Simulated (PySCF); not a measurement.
C$_{9}$H$_{11}$, charge +1, singlet, geometry from GFN2-xTB (a state made from the parent by changing its charge); DF-B3LYP/STO-3G (PySCF).

Here is a job for PySCF.
```python
from pyscf import gto, scf, dft

mol = gto.Mole()
mol.atom = '''
    C     2.732073   -1.136446    0.066900
    C     1.359318   -0.581378    0.033486
    C     0.173417   -1.175887    0.020398
    C    -1.134751   -0.943986   -0.011342
    C    -2.288679   -1.872843   -0.022011
    C    -1.275901    0.468535   -0.033582
    C    -0.192703    1.336333   -0.024354
    C    -0.417330    2.815445   -0.039401
    C     1.090514    0.816223    0.009105
    H     2.898855   -1.762723   -0.809112
    H     2.858465   -1.758187    0.952711
    H     3.473527   -0.343654    0.081472
    H    -3.227249   -1.328080   -0.050454
    H    -2.230027   -2.526011   -0.892157
    H    -2.267827   -2.499116    0.869392
    H    -2.292562    0.834599   -0.057528
    H    -0.836234    3.133798    0.914139
    H    -1.125903    3.085714   -0.818601
    H     0.510033    3.354146   -0.204302
    H     1.963173    1.453533    0.019245
'''
mol.basis = 'sto-3g'
mol.charge = 1
mol.spin = 0
mol.verbose = 4
mol.build()

mf = dft.RKS(mol)
mf.xc = 'b3lyp'
mf = mf.density_fit(auxbasis='def2-universal-jkfit')
mf.kernel()
```

Question: What does PySCF print? Leave out banner, timings and long lists.

Answer: 
```
PySCF version 2.14.0

[INPUT] verbose = 4
[INPUT] num. atoms = 20
[INPUT] num. electrons = 64
[INPUT] charge = 1
[INPUT] spin (= nelec alpha-beta = 2S) = 0
[INPUT] symmetry False subgroup None
[INPUT] Mole.unit = angstrom
[INPUT] Symbol           X                Y                Z      unit          X                Y                Z       unit  Magmom
[...]
nuclear repulsion = 409.828456947182
number of shells = 38
number of NR pGTOs = 168
number of NR cGTOs = 56
basis = sto-3g
ecp = {}

******** <class 'pyscf.df.df_jk.DFRKS'> ********
method = DFRKS
initial guess = minao
damping factor = 0
level_shift factor = 0
DIIS = <class 'pyscf.scf.diis.CDIIS'>
diis_start_cycle = 1
diis_space = 8
diis_damp = 0
SCF conv_tol = 1e-09
SCF conv_tol_grad = None
SCF max_cycles = 50
direct_scf = False
XC library pyscf.dft.libxc version 7.1.2
    S. Lehtola, C. Steigemann, M. J. T. Oliveira, and M. A. L. Marques,  SoftwareX 7, 1–5 (2018)
XC functionals = b3lyp
    P. J. Stephens, F. J. Devlin, C. F. Chabalowski, and M. J. Frisch,  J. Phys. Chem. 98, 11623 (1994)
radial grids:
    Treutler-Ahlrichs [JCP 102, 346 (1995); DOI:10.1063/1.469408] (M4) radial grids

becke partition: Becke, JCP 88, 2547 (1988); DOI:10.1063/1.454033
pruning grids: <function nwchem_prune>
grids dens level: 3
symmetrized grids: False
atomic radii adjust function: <function treutler_atomic_radii_adjust>
small_rho_cutoff = 0
Set gradient conv threshold to 3.16228e-05
Initial guess from minao.
tot grids = 234952
******** <class 'pyscf.df.df.DF'> ********
auxbasis = def2-universal-jkfit
init E= -346.816816961135
[...]
cycle= 1 E= -344.976383453396  delta_E= 1.84  |g|= 0.351  |ddm|= 5.98
[...]
cycle= 2 E= -344.844151847723  delta_E= 0.132  |g|= 0.695  |ddm|= 1.43
[...]
cycle= 3 E= -345.023110497043  delta_E= -0.179  |g|= 0.0664  |ddm|= 1.02
[...]
cycle= 4 E= -345.024479740767  delta_E= -0.00137  |g|= 0.0277  |ddm|= 0.127
[...]
cycle= 5 E= -345.024713060958  delta_E= -0.000233  |g|= 0.00935  |ddm|= 0.0449
[...]
cycle= 6 E= -345.024739950327  delta_E= -2.69e-05  |g|= 0.0015  |ddm|= 0.0133
[...]
cycle= 7 E= -345.02474060518  delta_E= -6.55e-07  |g|= 0.000758  |ddm|= 0.00296
[...]
cycle= 8 E= -345.024740783742  delta_E= -1.79e-07  |g|= 0.000318  |ddm|= 0.00138
[...]
cycle= 9 E= -345.024740820086  delta_E= -3.63e-08  |g|= 4.15e-05  |ddm|= 0.000479
[...]
cycle= 10 E= -345.024740820906  delta_E= -8.2e-10  |g|= 2.28e-05  |ddm|= 0.000113
[...]
Extra cycle  E= -345.024740820847  delta_E= 5.9e-11  |g|= 3.12e-05  |ddm|= 8e-05
converged SCF energy = -345.024740820847
```
